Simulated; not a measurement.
Reaction (isomerisation): `BC[SiH](N)Cl` → `BN(C)[SiH2]Cl`

Calculated with an electronic-structure code (gas phase, PBE0-D4/def2-TZVP geometries, no zero-point term in ΔE). CBS: MP2 limit from def2 TZ/QZ plus the TZ coupled-cluster correction, frozen cores. Functionals use def2-TZVPP. B3LYP here is the variant with VWN-RPA as its local correlation; programs differ in this. One conformer a species, not always the lowest.

`BC[SiH](N)Cl`:

Cartesian coordinates in Å:
```
B -0.637 0.586 -1.892
C -0.895 -0.043 -0.510
Si 0.623 0.164 0.561
N 0.409 -0.692 2.018
Cl 2.265 -0.462 -0.548
H -0.718 1.773 -2.035
H -0.318 -0.084 -2.829
H -1.106 -1.117 -0.536
H -1.664 0.478 0.072
H 0.902 1.574 0.907
H 1.039 -0.526 2.787
H 0.100 -1.651 2.005
```

`BN(C)[SiH2]Cl`:

Z-matrix (Å, degrees):
```
C
N 1 1.461
H 1 1.093 2 110.9
H 1 1.090 2 109.5 3 -119.9
H 1 1.094 2 111.0 3 120.1
Si 2 1.736 1 117.0 3 -63.6
B 2 1.399 1 122.0 3 116.2
Cl 6 2.058 2 109.9 1 63.6
H 6 1.473 2 109.7 1 -176.8
H 6 1.481 2 109.5 1 -52.3
H 7 1.198 2 119.3 1 1.4
H 7 1.197 2 119.1 1 -178.9
```

Task: Is it downhill or uphill in electronic energy at CCSD(T)/CBS, and by how much? (An estimate is asked.)

Result: The calculation gave: Downhill: ΔE = -33.0 kJ/mol.

Task: What do these levels give: r2SCAN-D4, B3LYP-D4, ωB97X-V, ωB97M-V, r2SCAN, B3LYP, SCS-MP2/def2-TZVPP, CCSD/def2-TZVPP, CCSD(T)/def2-TZVPP, MP2/def2-QZVPP, HF/CBS(def2), CCSD/CBS(def2)? (An estimate is asked.)

Result: the program gave: r2SCAN-D4 -27.9, B3LYP-D4 -38.1, ωB97X-V -33.8, ωB97M-V -30.4, r2SCAN -27.8, B3LYP -37.8, SCS-MP2/def2-TZVPP -39.1, CCSD/def2-TZVPP -36.1, CCSD(T)/def2-TZVPP -37.4, MP2/def2-QZVPP -31.5, HF/CBS(def2) -36.9, CCSD/CBS(def2) -31.8 kJ/mol.

Largest T1 diagnostic among the species: 0.011.

Wall-clock times of runs on species here (12 atoms): PBE0-D4/def2-TZVPP single point (2 runs), 3.2 to 3.6 s each; B3LYP-D4/def2-TZVPP single point (2 runs), 4.8 to 6 s each; wB97X-V/def2-TZVPP single point (2 runs), 8 to 9 s each; wB97M-V/def2-TZVPP single point (2 runs), 12 s each; PBE0-D4/def2-TZVP relaxation (2 runs), 40 to 72 s each; PBE0-D4/def2-TZVP vibrational analysis, 3.1 min. They ran on 4 threads of Arm Neoverse V2 or Intel Xeon Platinum 8259CL. The hosts were shared, and the program was a development build.
